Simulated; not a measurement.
Fm0.75+, configuration [Hg] 5f12 6p(1/2: 2, 3/2: 3.25) 7s2 (fractional occupations, a model configuration). Calculated with a radial shooting solver on a logarithmic mesh with Libxc functionals: Dirac Kohn-Sham, PBE, spin-unpolarised, spherical densities, finite nucleus; open shells fill j = l - 1/2 first; Fermi nuclear charge, rms radius 5.89 fm (estimated from 0.836 A^(1/3) + 0.57 fm).

Spin-orbit splittings of the eigenvalues, e(l+1/2) - e(l-1/2), with zeta = 2 splitting/(2l+1) and mean radii in bohr:

shell  occ.  splitting (eV)  zeta (eV)  <r> j=l-1/2  <r> j=l+1/2
2p        6            5846       3897      0.03950      0.05089
3p        6            1376      917.5       0.1208       0.1412
3d       10           264.5      105.8       0.1211       0.1270
4p        6           373.6      249.0       0.2760       0.3147
4d       10           66.33      26.53       0.3084       0.3195
4f       14           18.42      5.263       0.3022       0.3075
5p        6           96.62      64.41       0.5844       0.6660
5d       10           14.27      5.710       0.7284       0.7564
5f       12           1.980     0.5658        1.086        1.128
6p     5.25           14.92      9.944        1.394        1.670

Timing: the calculation behind this took 0.21 s of wall time on one thread (processor not recorded).
